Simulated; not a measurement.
The gradient vanishes at this geometry of ClHOSi2 (point group Cs).

```xyz
5

Cl     1.3348     1.1613     0.4213
O     -0.1661    -0.5840    -1.2280
Si    -0.8783     0.7556    -0.4329
Si     0.5134    -1.0951     0.2590
H     -0.8038    -0.2379     0.9806
```
Charge 0, spin multiplicity 1.

### Question
Is this stationary point a minimum or a saddle point for PBE/def2-TZVP, restricted? Give the evidence from the Hessian.

### Answer
Minimum. Vibrational wavenumbers (cm⁻¹): 131, 290, 340, 509, 570, 786, 911, 992, 1490.
